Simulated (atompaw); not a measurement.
**Building the PAW (atompaw) potential for Lu (Z = 71) (LDA (PW92), scalar-relativistic).**

Lu, PAW, made with atompaw 4.2.0.5 (LDA (PW92), scalar-relativistic). Core [Kr] 4d10, reference 4f14 5s2 5p6 5d1 6s2 6p0. Waves: 5s (bound): rc 2.10 bohr; 6s (bound): rc 2.80 bohr; 5p (bound): rc 2.15 bohr; 6p (bound, empty): rc 2.80 bohr; 5d (bound): rc 2.80 bohr; 5d channel at 2.2 Ry: rc 2.80 bohr; 4f (bound): rc 0.60 bohr; 4f channel at 1.15 Ry: rc 0.60 bohr. Local part: bessel scheme, radius 1.90 bohr. Core correction: smooth core density matched at 2.05 bohr. Augmentation charge: gaussian compensation charge, radius 2.10 bohr; PAW radius 2.80 bohr; waves and projectors: custom rrkj vanderbiltortho.

**Question.** Does the generator finish with these settings?

**Answer.** Yes, a potential is produced.

**Question.** What does a ghost test show?

**Answer.** No extra level below or beside the all-electron valence levels (s, p, d, f tested).

**Question.** Is the overlap operator S = 1 + Σ q|β⟩⟨β| positive definite (Bessel basis up to 400 Ry)?

**Answer.** Yes: its lowest eigenvalue is 0.43 (s channel).

The atompaw run behind this took 15 s on one thread (processor not recorded). Command: `atompaw < Lu.input > Lu.log`.
